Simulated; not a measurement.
The curium ion Cm30+, 66 electrons, occupied as [Kr] 4d10 4f14 5s2 5p4. Method: scalar-relativistic Kohn-Sham, PBE, spin-polarised, spherical densities, finite nucleus; open shells are filled with parallel spins first (spin-orbit coupling, left out, can overturn this in heavy ions); Fermi nuclear charge, rms radius 5.8153 fm; computed with a radial shooting solver on a logarithmic mesh with Libxc functionals. Some entries of the table are withheld. Estimate them.

orbital  occ.  eigenvalue (eV)  <1/r> (bohr^-1)
1s up       1        -129572.3            132.6
1s down     1        -129571.6            132.6
2s up       1        -25333.84            31.30
2s down     1        -25333.44            31.30
2p up       3        -20890.68            25.52
2p down     3        -20890.08            25.52
3s up       1        -7111.899            11.51
3s down     1        -7111.429            11.51
3p up       3        -5889.353            9.895
3p down     3        -5888.839            9.895
3d up       5        -4897.610            9.134
3d down     5        -4897.110            9.134
4s up       1        -2458.597            5.068
4s down     1        -2457.784            5.068
4p up       3        -2056.108            4.422
4p down     3        -2055.235            4.423
4d up       5        -1676.153            4.011
4d down     5        -1675.159            4.013
4f up       7              (1)            3.694
4f down     7              (2)            3.697
5s up       1        -1130.706            2.489
5s down     1        -1125.925            2.494
5p up       3              (3)              (4)
5p down     1              (5)              (6)

Answer. 
(1) 4f up eigenvalue (eV): -1285.037
(2) 4f down eigenvalue (eV): -1284.000
(3) 5p up eigenvalue (eV): -985.8627
(4) 5p up <1/r> (bohr^-1): 2.217
(5) 5p down eigenvalue (eV): -980.7839
(6) 5p down <1/r> (bohr^-1): 2.219

The run behind this took 0.24 s on one thread (processor not recorded).
